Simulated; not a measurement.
The radium ion Ra2+, configuration [Rn]. Calculated with a radial shooting solver on a logarithmic mesh with Libxc functionals: scalar-relativistic Kohn-Sham, r2SCAN, spin-unpolarised, spherical densities, finite nucleus; meta-GGA in the generalised Kohn-Sham scheme; Fermi nuclear charge, rms radius 5.7211 fm. Some entries of the table are withheld. Estimate them.

orbital  occ.  eigenvalue (hartree)  <1/r> (bohr^-1)  r(max) (bohr)
1s          2             -3831.274              (1)       0.008783
2s          2             -705.7607            26.74        0.05164
2p          6             -594.8946            22.83        0.04363
3s          2             -175.9191            9.898         0.1458
3p          6             -144.6509            8.782         0.1475
3d         10             -115.5272            8.179         0.1205
4s          2             -43.80387              (2)         0.3259
4p          6                   (3)            3.819         0.3460
4d         10             -22.48759            3.444         0.3501
4f         14             -10.57076            3.085         0.3088
5s          2              -9.50491            1.883         0.6898
5p          6                   (4)            1.630         0.7651
5d         10                   (5)            1.323         0.8799
6s          2              -1.76502           0.7760          1.525
6p          6              -1.06966           0.6219          1.828

Answer. 
(1) 1s <1/r> (bohr^-1): 113.5
(2) 4s <1/r> (bohr^-1): 4.292
(3) 4p eigenvalue (hartree): -33.53288
(4) 5p eigenvalue (hartree): -6.44263
(5) 5d eigenvalue (hartree): -3.04808

The run behind this took 0.15 s (wall time) on one thread (processor not recorded).
